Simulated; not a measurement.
Values are calculated unless marked as measured or tabulated.
All-electron atom: Ag+ in [Kr] 4d10. Level of theory: Dirac Kohn-Sham, PBEsol, spin-unpolarised, spherical densities, point nucleus (a radial shooting solver on a logarithmic mesh with Libxc functionals).

Normalised radial functions P(r) = r R(r) (large component), r in bohr:

```
   r/bohr * 4s1/2 (the largest magnitude, 1.22, reaches the edge; | marks zero)
 0.003024                             |  *
 0.003492                             |  *
 0.004065                             |  *
 0.004695                             |   *
 0.005466                             |   *
 0.006313                             |   *
 0.007349                             |    *
 0.008487                             |    *
  0.00988                             |     *
  0.01141                             |     *
  0.01328                             |     *
  0.01534                             |     *
  0.01786                             |     *
  0.02063                             |    *
  0.02401                             |    *
  0.02795                             |   *
  0.03228                             | *
  0.03758                             |*
   0.0434                            *|
  0.05053                         *   |
  0.05835                       *     |
  0.06793                     *       |
  0.07846                    *        |
  0.09134                   *         |
   0.1055                    *        |
   0.1228                      *      |
   0.1418                          *  |
   0.1651                             | *
   0.1907                             |      *
    0.222                             |           *
   0.2563                             |              *
   0.2984                             |              *
   0.3447                             |           *
   0.4012                             |    *
   0.4634                          *  |
   0.5394                *            |
    0.628        *                    |
   0.7253   *                         |
   0.8443  *                          |
   0.9751    *                        |
    1.135         *                   |
    1.311              *              |
    1.526                   *         |
    1.763                       *     |
    2.052                          *  |
     2.37                            *|
    2.759                             *
    3.186                             *
    3.709                             *
    4.284                             *
    4.987                             *
    5.759                             *
    6.705                             *
    7.743                             *
    9.014                             *
    10.41                             *
    12.12                             *
```

4s1/2: eigenvalue -103.13 eV, 3 radial nodes at r = 0.0391, 0.157, 0.439 bohr, <r> = 0.912 bohr, 90 % of the charge inside 1.33 bohr.

Cost: the run behind this took 0.1 s of wall time on one thread (processor not recorded).
